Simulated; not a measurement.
Saddle point of CH$_{4}$BFO$_{2}$, closed shell (CH₄BFO₂ ([CH3][O][B]([OH])[F]) → CH₄O ([CH3][OH]) + BOF (still joined by a long B–O bond); bonds formed: O2–H5; bonds broken: O4–H5; bonds weakened to dative contacts: B1–O2), PBE0-D4/def2-TZVP structure:

```
9
angstrom
B -0.8976 0.7659 -0.7827
O -0.5135 -0.2442 0.3033
C 0.8386 -0.4140 0.7382
O -1.4070 0.0115 -1.6848
H -0.9138 -0.7924 -0.5922
F -0.6196 2.0324 -0.5463
H 0.8670 -1.2393 1.4474
H 1.1542 0.5058 1.2289
H 1.4916 -0.6256 -0.1118
```

Energies are electronic, without zero-point energy. Barriers and step energies count from the start structure reached by relaxing down the imaginary mode; all methods use the PBE0-D4 structures, on which another method's saddle can fall below an end. Basis: def2-TZVPP, with def2-QZVPP for the basis limit; cores frozen in the correlated methods. B3LYP uses VWN-RPA correlation. Extrapolation: Hartree–Fock as exp(−7.88 √X), correlation as X^−2.97.

```json
{"method": "SPW92", "barrier (eV)": "?", "step energy (eV)": "1.970"}
{"method": "PBE-D4", "barrier (eV)": "?", "step energy (eV)": "1.883"}
{"method": "BLYP-D4", "barrier (eV)": "2.213", "step energy (eV)": "1.831"}
{"method": "r2SCAN-D4", "barrier (eV)": "?", "step energy (eV)": "1.997"}
{"method": "B97M-V", "barrier (eV)": "2.472", "step energy (eV)": "2.032"}
{"method": "PBE0-D4", "barrier (eV)": "2.365", "step energy (eV)": "2.031"}
{"method": "B3LYP-D4", "barrier (eV)": "2.389", "step energy (eV)": "1.963"}
{"method": "r2SCAN0-D4", "barrier (eV)": "2.472", "step energy (eV)": "2.095"}
{"method": "BHLYP-D4", "barrier (eV)": "2.641", "step energy (eV)": "2.120"}
{"method": "CAM-B3LYP-D4", "barrier (eV)": "2.436", "step energy (eV)": "2.021"}
{"method": "wB97X-V", "barrier (eV)": "2.427", "step energy (eV)": "2.027"}
{"method": "wB97M-V", "barrier (eV)": "2.398", "step energy (eV)": "1.994"}
{"method": "B2PLYP", "barrier (eV)": "2.391", "step energy (eV)": "1.967"}
{"method": "PBE-QIDH", "barrier (eV)": "2.455", "step energy (eV)": "2.078"}
{"method": "RPA on PBE", "barrier (eV)": "2.365", "step energy (eV)": "1.959"}
{"method": "HF", "barrier (eV)": "2.998", "step energy (eV)": "2.270"}
{"method": "MP2", "barrier (eV)": "2.348", "step energy (eV)": "1.966"}
{"method": "CCSD", "barrier (eV)": "2.534", "step energy (eV)": "2.059"}
{"method": "CCSD(T)", "barrier (eV)": "2.427", "step energy (eV)": "2.005"}
```

Problem. Fill in the withheld barriers. (An estimate is asked for; the value comes from the calculation.)

Solution. Computed: r2SCAN-D4 2.324; SPW92 2.071; PBE-D4 2.141 eV. Each is the energy of the saddle less that of the start structure, by the same method.

For comparison, the barrier by CCSD(T) at an estimated basis limit (MP2 extrapolated from triple and quadruple zeta, plus CCSD(T) − MP2 in triple zeta) is 2.435 eV.

T1 diagnostic: at most 0.015.

Labels in which every atom is bracketed show which atoms are joined, not bond orders.

For scale, one of the runs: CCSD(T)/def2-TZVPP, 211 basis functions, launched by `dft run in.yaml --threads 4 --pin off --events-out ev --progress --plain --max-ram 9574MiB`. Time: 110 s of wall clock on 4 CPU threads of an Intel Xeon; the host was shared. Peak host memory: 3.3 GiB.
